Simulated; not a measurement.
All-electron atom: Fe+ in [Ar] 3d6 4s0.5 5s0.5 (fractional occupations, a model configuration). Method: non-relativistic Kohn-Sham, PBEsol, spin-polarised, spherical densities, point nucleus; open shells are filled with parallel spins first; computed with a radial shooting solver on a logarithmic mesh with Libxc functionals.

X-ray form factor f0, the Fourier transform of the density (f0(0) = 25):

sin(theta)/lambda (1/angstrom)  f0 (electrons)
0.05                                    24.321
0.1                                     23.098
0.15                                    21.709
0.2                                     20.092
0.25                                    18.402
0.3                                     16.762
0.4                                     13.825
0.5                                     11.479
0.6                                      9.734
0.8                                      7.624
1                                        6.511
1.25                                     5.547
1.5                                      4.668
2                                        3.144

Run time: the run behind this needed 0.16 s (wall time) on one thread (processor not recorded).
